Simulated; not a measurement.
An input meant for SiClMe3 (C3H9ClSi) (charge 0, singlet).

```yaml
crystal:
  periodic: [false, false, false]
  atoms:
    - {symbol: Si, position_ang: [0.003095, 0.002031, 0.903345]}
    - {symbol: Cl, position_ang: [0.021166, 0.013955, 5.542632]}
    - {symbol: C, position_ang: [3.947967, 0.011678, -0.354418]}
    - {symbol: H, position_ang: [5.121656, 1.979148, 0.483054]}
    - {symbol: H, position_ang: [4.066456, 0.032775, -2.794756]}
    - {symbol: H, position_ang: [5.122364, -1.969617, 0.448929]}
    - {symbol: C, position_ang: [-1.986959, 3.413284, -0.340244]}
    - {symbol: H, position_ang: [-4.280062, 3.433494, 0.490872]}
    - {symbol: H, position_ang: [-2.057941, 3.518990, -2.780147]}
    - {symbol: H, position_ang: [-0.867243, 5.420013, 0.477545]}
    - {symbol: C, position_ang: [-1.965248, -3.427742, -0.323700]}
    - {symbol: H, position_ang: [-4.263684, -3.451698, 0.492547]}
    - {symbol: H, position_ang: [-0.841507, -5.422539, 0.517463]}
    - {symbol: H, position_ang: [-2.020038, -3.553753, -2.763144]}
basis:
  gaussian: {orbitals: def2-SVP}
hamiltonian: {xc: {name: r2SCAN50}}
scf: {omitted_lower_state_checks: [starts]}
```

```sh
$ dft run in.yaml --threads 4 --pin off --events-out ev --progress --plain --max-ram 8704MiB
```

Shortened log:

```
Functional definition: r2SCAN50
1225 factors; integrals over basis functions are off by at most 4.1e-4 eV
mean field evaluation 1: about -23567.4699 eV, gradient 4.2e1 eV
mean field evaluation 2: about -23258.6201 eV, gradient 1.9e2 eV
mean field evaluation 4: about -23575.4338 eV, gradient 2.9e1 eV
mean field evaluation 8: about -23575.4484 eV, gradient 2.9e1 eV
mean field evaluation 16: about -23581.0411 eV, gradient 1.8e-1 eV
mean field -23581.04194464 eV, -866.5873076613 hartree, gradient 7.8e-6 eV, S^2 0.000000; 0 other end points of the search recorded, 0 dependent functions left out
reference -23581.04195956 eV, -866.5873082095 hartree; 29, 29 occupied and 94, 94 virtual orbitals, 1225 factors
Total energy: -23581.04195956 eV, -866.5873082095 hartree
Checks for a lower state left out: starts
```

In this input the geometry is stretched to more than twice its size. Self-consistency was reached. The result belongs to that input, not to the species as meant.

The calculation behind this (14 atoms in its input) took 4.4 s of wall time on 4 threads of Arm Neoverse V1. The host was shared with other jobs. The program was a development build.
